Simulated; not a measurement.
**Energy profile**

The step: C₂H₇Al ([CH3][CH2][AlH2]) + AsH₃ → AlAsH₄ ([AlH2][AsH2]) + C₂H₆ (CC); bonds formed: Al1–As7, C2–H6; bonds broken: Al1–C2, H6–As7 (atoms numbered as in the saddle structure below).

| atom | x (Å) | y (Å) | z (Å) |
| --- | --- | --- | --- |
| Al1 | -0.9742 | 1.0308 | -0.1928 |
| C2 | 0.7894 | 0.3367 | 0.7392 |
| C3 | 0.8048 | -1.0563 | 1.3457 |
| H4 | -0.8123 | 2.5111 | -0.7164 |
| H5 | -2.2063 | 0.4013 | 0.5703 |
| H6 | 0.2463 | -0.0712 | -0.6360 |
| As7 | -0.4058 | -0.6684 | -2.2758 |
| H8 | 1.7498 | 0.6087 | 0.2923 |
| H9 | 0.6184 | 1.0921 | 1.5239 |
| H10 | 0.9382 | -1.8222 | 0.5755 |
| H11 | -0.1357 | -1.2743 | 1.8571 |
| H12 | 1.6153 | -1.1807 | 2.0686 |
| H13 | -1.9189 | -0.5646 | -2.1358 |
| H14 | -0.3090 | 0.6570 | -3.0158 |

Electronic energies by CCSD(T) at an estimated basis limit (MP2 extrapolated from triple and quadruple zeta, plus CCSD(T) − MP2 in triple zeta), on PBE0-D4/def2-TZVP structures; C2H10AlAs, singlet; no counterpoise correction. Program: an electronic-structure code. Basis: def2-TZVPP and def2-QZVPP. Cores are frozen in the correlated methods. Filled d shells of the heavier atoms are correlated. The def2 sets are not built for correlating such inner shells, so the correlated values are less sure here. Extrapolation: Hartree–Fock as exp(−7.88 √X), correlation as X^−2.97.

Q: Give the profile in kJ/mol, counted from the separated reactants. (Judge from chemistry; the value comes from the calculation.)

A: The calculation gives:
```
                                                                                                                                                    point  kJ/mol
                  separated: C2H7Al (linked as [CH3][CH2][AlH2]; Al1, C2, C3, H4, H5, H8, H9, H10, H11, H12; singlet) + AsH3 (H6, As7, H13, H14; singlet)     0.0
                                                                                                                                          start structure   -18.5
                                                                                                                                                   saddle    71.8
                                                                                                                                            end structure   -94.0
separated: AlAsH4 (linked as [AlH2][AsH2]; Al1, H4, H5, As7, H13, H14; singlet) + C2H6 (linked as [CH3][CH3]; C2, C3, H6, H8, H9, H10, H11, H12; singlet)   -79.9
```

No T1 diagnostic of these runs exceeds 0.013.

For scale, one of the runs: CCSD(T)/def2-TZVPP, 292 basis functions, launched by `dft run in.yaml --threads 8 --pin off --events-out ev --progress --plain --max-ram 19148MiB`. Hardware: 8 CPU threads of an Arm Neoverse V1, shared host. Wall time 3.3 min; peak host memory 9.1 GiB.
